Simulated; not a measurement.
Mulliken charges of CH$_{4}$ClGaSe, SMILES `[CH3][Ga]([Cl])[SeH]` from B3LYP/def2-TZVPP (PBE0-D4/def2-TZVP geometry).

| atom | x (Å) | y (Å) | z (Å) | charge (e) |
| --- | --- | --- | --- | --- |
| C1 | -0.166 | 1.390 | -0.428 | -0.374 |
| Ga2 | 0.199 | -0.414 | 0.216 | 0.475 |
| Cl3 | 1.986 | -0.782 | 1.363 | -0.294 |
| Se4 | -1.135 | -2.278 | -0.133 | -0.197 |
| H5 | -1.098 | 1.428 | -0.993 | 0.109 |
| H6 | -0.231 | 2.072 | 0.422 | 0.108 |
| H7 | 0.657 | 1.720 | -1.065 | 0.108 |
| H8 | -0.211 | -3.136 | 0.618 | 0.065 |

Q: By hand: the dipole of these point charges (1 e Å = 4.8032 D).

A: Σ q r = (-0.291, 0.324, -0.249) e Å, of length 0.502 e Å = 2.41 D.

Q: How does the dipole of the full density compare? (An estimate is asked.)

A: Computed: (-0.215, 0.256, -0.188) e Å, 1.84 D; the point charges give 1.31 times that, at 2° from its direction.

Point charges leave out the atoms' own dipoles, such as those of lone pairs, and Mulliken's split depends on the basis, so the two needn't agree.

B3LYP here is the variant with VWN-RPA as its local correlation; programs differ in this.

Wall times of runs on this molecule (8 atoms): PBE0-D4/def2-TZVPP single point, 2.6 s; PBE0-D4/def2-TZVP relaxation, 58 s; PBE0-D4/def2-TZVP vibrational analysis, 1.7 min. They ran on 4 threads of Intel Xeon Platinum 8488C. The hosts were shared with other jobs. The program was a development build.
